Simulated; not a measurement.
The curium ion Cm2+, configuration [Rn] 5f8. Method: Dirac Kohn-Sham, PBE, spin-unpolarised, spherical densities, point nucleus; open shells are shared between the two j in proportion to 2j + 1; computed with a radial shooting solver on a logarithmic mesh with Libxc functionals.

Radial electron density D(r) = 4 pi r^2 rho(r):

```
   r/bohr * D(r) (the largest magnitude, 187, reaches the edge; | marks zero)
 0.001977 |                  *
 0.002658 |                        *
 0.003574 |                               *
 0.004767 |                                      *
 0.006409 |                                           *
 0.008616 |                                            *
  0.01158 |                                         *
  0.01558 |                                      *
  0.02094 |                                        *
  0.02815 |                                                *
  0.03755 |                                                      *
  0.05048 |                                                  *
  0.06788 |                                            *
  0.09126 |                                                 *
   0.1227 |                                                    *
    0.165 |                                     *
   0.2218 |                                   *
   0.2958 |                                      *
   0.3977 |                      *
   0.5347 |             *
   0.7189 |           *
   0.9665 |      *
    1.299 |   *
    1.747 | *
     2.33 |*
    3.133 *
    4.212 *
    5.663 *
```

D(r) has 4 maxima, at r = 0.00808, 0.0394, 0.111, 0.271 bohr, and minima at 0.0170, 0.0695, 0.195 bohr, inside which lie 2.10, 10.83, 30.19 electrons.

Timing: the calculation behind this took 0.23 s of wall time on one thread (processor not recorded).
